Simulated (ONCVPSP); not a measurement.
## Before and after: ONCV potential for Fm (Z = 100)

- Element: fermium
- Generator: ONCVPSP 4.0.1
- Type: optimised norm-conserving Vanderbilt (ONCV)
- Functional: PBEsol
- Relativity: scalar-relativistic
- Frozen core: [Xe] 4f14 5d10 5f11
- Valence charge: 11
- Reference configuration: 6s2 6p6 6d1 7s1.75 7p0.25
- Partial waves: 6s+7s: rc 2.25 bohr, ncon 4, nbas 8, qcut 6.3 1/bohr, 2 projectors; 6p+7p: rc 2.55 bohr, ncon 4, nbas 8, qcut 5 1/bohr, 2 projectors; 6d: rc 3.05 bohr, ncon 3, nbas 8, qcut 5 1/bohr, 2 projectors, debl 3 Ha
- Local potential: polynomial inside 1.60 bohr (lpopt 3, dvloc0 6 Ha)
- Core correction: Teter function fitted to the true core (icmod 2), fcfact 0.15

All-electron outer shells of the reference configuration (PBEsol, scalar-relativistic, ld1.x):

```tsv
shell	level (eV)	outermost node (bohr)	outermost maximum (bohr)
5d	-142.58	0.37	0.68
6s	-64.85	0.66	1.13
6p	-28.69	0.76	1.38
5f	-10.18	0.37	0.82
7s	-5.19	1.48	3.03
6d	-1.96	0.90	2.13
7p	-1.28	1.94	4.57
```

Change: s: qcut 4.9; p: qcut 3.9; d: qcut 3.9.

Cutoffs: the cutoffs (Ha) at which the residual kinetic energy of the hardest occupied pseudo-wave falls to 1 and 0.1 mHa per electron; they do not see the model core or the augmentation charge, which bear on the density cutoff. Errors are all-electron minus pseudo energies relative to the spin-unpolarised reference configuration.

What does the change do?

The potential gets softer (12 Ha and 15 Ha → 8.4 Ha and 11 Ha); the errors of the 4 common tests hardly move; the range in which the d phases agree narrows (upper end 4.3 → 1.1); neither file shows a bound ghost.

| quantity | base | changed |
| --- | --- | --- |
| cutoff, loose | 12 Ha | 8.4 Ha |
| cutoff, tight | 15 Ha | 11 Ha |
| loose cutoff by channel | s 12 Ha, p 6.9 Ha, d 6.6 Ha | s 8.4 Ha, p 6.5 Ha, d 5.6 Ha |
| bound ghosts | none | none |
| GHOST(+) flags under 300 eV | none | none |
| error for 6s2 6p6 6d1 7s2 7p0, meV [ΔE -0.97 eV] | +0.4 | +0.4 |
| error for 6s2 6p6 6d1 7s1 7p0, meV [ΔE 6.67 eV] | -4.4 | -4.9 |
| error for 6s2 6p6 6d1 7s0 7p0, meV [ΔE 20.23 eV] | -35 | -40 |
| error for 6s2 6p5 6d1 7s2 7p0, meV [ΔE 32.15 eV] | -354 | -346 |
| s: phases at 2.29 bohr within 0.05 rad from the reference energy up to (Ha; the scan ends near 5) | 4.4 | 3.6 |
| p: phases at 2.58 bohr within 0.05 rad from the reference energy up to (Ha; the scan ends near 5) | 3.6 | 3.6 |
| d: phases at 3.09 bohr within 0.05 rad from the reference energy up to (Ha; the scan ends near 5) | 4.3 | 1.1 |
| rms error of d²Exc/dni dnj with the model core, mHa | 6.14 | 6.55 |

Time and hardware: of two timed runs behind this, the shorter needed 8.2 s of wall time and the longer 9.1 s, on one thread (processor not recorded).
